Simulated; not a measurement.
# A basis-limit estimate, worked out

An elementary step of CH8AlNSi, closed shell (CH₈AlNSi ([CH3][Al]([NH2])[SiH3]) → CH₄AlN ([CH3][Al][NH]) + SiH₄; bonds formed: Si2–H4; bonds broken: Al1–Si2, N3–H4). “Start” is the structure reached by relaxing down from the saddle towards the reactants; PBE0-D4/def2-TZVP structures. The saddle:

| atom | x (Å) | y (Å) | z (Å) |
| --- | --- | --- | --- |
| Al1 | -0.8632 | 0.2981 | -0.4223 |
| Si2 | 1.2870 | -1.3356 | 0.2513 |
| N3 | -1.5326 | -0.9165 | -1.3637 |
| H4 | -0.1157 | -1.3303 | -0.6680 |
| C5 | -0.4646 | 1.9470 | 0.5223 |
| H6 | 1.5987 | -2.7810 | 0.1137 |
| H7 | 2.4120 | -0.5327 | -0.3013 |
| H8 | 1.1520 | -1.0112 | 1.7000 |
| H9 | -2.3051 | -1.1727 | -1.9569 |
| H10 | -1.1638 | 2.7299 | 0.2144 |
| H11 | 0.5502 | 2.2924 | 0.3073 |
| H12 | -0.5550 | 1.8125 | 1.6030 |

Computed with an electronic-structure code (basis: def2-TZVPP and def2-QZVPP); correlated methods freeze the cores.

Energies in eV:

| quantity | saddle | start |
| --- | --- | --- |
| Hartree–Fock, triple zeta (X = 3) | -17082.69143 | -17086.74812 |
| Hartree–Fock, quadruple zeta (X = 4) | -17083.27684 | -17087.32012 |
| MP2 correlation, X = 3 | -17.31856 | -16.45834 |
| MP2 correlation, X = 4 | -18.47227 | -17.59648 |
| CCSD(T) correlation, X = 3 | -19.33363 | -18.59175 |

Task: Work out the barrier at the basis limit: extrapolate Hartree–Fock as E(X) = E∞ + A exp(−7.88 √X) and the MP2 correlation as E(X) = E∞ + B X^−2.97 (the exponents that Neese and Valeev fitted for def2-TZVPP and QZVPP), then add CCSD(T) − MP2 in triple zeta.

Result: Each step is linear, so take the differences first (saddle − start): Hartree–Fock 4.05669 (X = 3) and 4.04328 (X = 4); MP2 correlation -0.86022 and -0.87579; CCSD(T) correlation -0.74188.
Two points give E∞ = E(4) + w [E(4) − E(3)], with w = 1/(exp(7.88 (2 − √3)) − 1) = 0.1377 for Hartree–Fock and w = 1/((4/3)^2.97 − 1) = 0.7407 for the correlation.
Hartree–Fock: 4.04328 + 0.1377 × (-0.01341) = 4.0414 eV.
MP2 correlation: -0.87579 + 0.7407 × (-0.01557) = -0.8873 eV.
CCSD(T) − MP2: -0.74188 − (-0.86022) = 0.1183 eV.
Sum: 4.0414 + (-0.8873) + 0.1183 = 3.2724 eV, or 75.46 kcal/mol. Plain CCSD(T) in triple zeta gives 3.3148 eV, so the larger basis shifts the result by -0.0424 eV.

T1 diagnostic: at most 0.021.

Labels in which every atom is bracketed show which atoms are joined, not bond orders.

For scale, one of the runs: CCSD(T)/def2-TZVPP, 258 basis functions, launched by `dft run in.yaml --threads 4 --pin off --events-out ev --progress --plain --max-ram 9574MiB`. Time: 2.2 min of wall clock on 4 CPU threads of an Intel Xeon; the host was shared. Peak host memory: 5.5 GiB.
